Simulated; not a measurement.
Species: Np55+. Configuration: [Kr] 4d2.

Method: scalar-relativistic Kohn-Sham, PBEsol, spin-polarised, spherical densities, finite nucleus; open shells are filled with parallel spins first (spin-orbit coupling, left out, can overturn this in heavy ions); Fermi nuclear charge, rms radius 5.7436 fm; computed with a radial shooting solver on a logarithmic mesh with Libxc functionals.

Energy parts (Ry):
part                        energy
total                  -52838.0767
kinetic                 63131.8933
electron-nucleus      -125085.5820
Hartree                  9817.8505
exchange-correlation     -702.2384

Orbitals (lengths in bohr, moments of r in powers of bohr; <r^-3> diverges for s and p1/2):
orbital  occ.  eigenvalue (Ry)      <r>  <r^-3>
1s up       1        -8967.289  0.01344       -
1s down     1        -8967.283  0.01344       -
2s up       1        -1863.700  0.05637       -
2s down     1        -1863.465  0.05637       -
2p up       3        -1582.020  0.05264   49780
2p down     3        -1581.816  0.05264   49790
3s up       1        -629.6407   0.1439       -
3s down     1        -629.5038   0.1438       -
3p up       3        -550.9521   0.1476   12530
3p down     3        -550.8000   0.1475   12530
3d up       5        -485.7930   0.1337    1385
3d down     5        -485.5825   0.1337    1385
4s up       1        -295.2440   0.2886       -
4s down     1        -294.6257   0.2886       -
4p up       3        -266.2963   0.3024    4259
4p down     3        -265.6879   0.3024    4255
4d up       2        -240.3986   0.2996   465.4
4d down     0        -239.7883   0.2997   465.3

The highest occupied level is 4d up at -3270.8 eV. Spin moment in Bohr magnetons: 2. Summed over all electrons, <r^2> = 1.449 bohr^2, which gives a Langevin (diamagnetic) susceptibility term of -1.15 x 10^-6 cm^3/mol. The spin density at the nucleus is -86.63 e/bohr^3 (1s -9.56, 2s -68.74, 3s -12.20, 4s 3.87).

Timing: the calculation behind this took 0.17 s of wall time on one thread (processor not recorded).
